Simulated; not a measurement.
Values are calculated unless marked as measured or tabulated.
Species: the iodine ion I32+. Configuration: [Ar] 3d3.

Code: a radial shooting solver on a logarithmic mesh with Libxc functionals. Model: Dirac Kohn-Sham, PBE, spin-unpolarised, spherical densities, finite nucleus; open shells fill j = l - 1/2 first; Fermi nuclear charge, rms radius 4.75 fm.

Energy parts (eV):
part                       energy
total                 -174076.300
kinetic                185638.434
electron-nucleus      -389045.121
Hartree                 32845.327
exchange-correlation    -3514.940

Orbitals (lengths in bohr, moments of r in powers of bohr; <r^-3> diverges for s and p1/2):
| orbital | occ. | eigenvalue (eV) | <r^-3> | <r^2> | <1/r> |
|---|---|---|---|---|---|
| 1s1/2 | 2 | -34500.98 | - | 0.001005 | 56.83 |
| 2s1/2 | 2 | -6600.273 | - | 0.01589 | 13.36 |
| 2p1/2 | 2 | -6297.921 | - | 0.01174 | 13.31 |
| 2p3/2 | 4 | -5995.691 | 5294 | 0.01297 | 12.29 |
| 3s1/2 | 2 | -2326.135 | - | 0.09798 | 5.129 |
| 3p1/2 | 2 | -2209.303 | - | 0.09101 | 5.058 |
| 3p3/2 | 4 | -2141.340 | 1221 | 0.09686 | 4.800 |
| 3d3/2 | 3 | -1955.355 | 204.0 | 0.07547 | 4.676 |
| 3d5/2 | 0 | -1939.866 | 189.1 | 0.07703 | 4.610 |

The highest occupied level is 3d3/2 at -1955.4 eV. Summed over all electrons, <r^2> = 1.101 bohr^2, which gives a Langevin (diamagnetic) susceptibility term of -0.872 x 10^-6 cm^3/mol.

Run time: the calculation behind this took 0.07 s of wall time on one thread (processor not recorded).
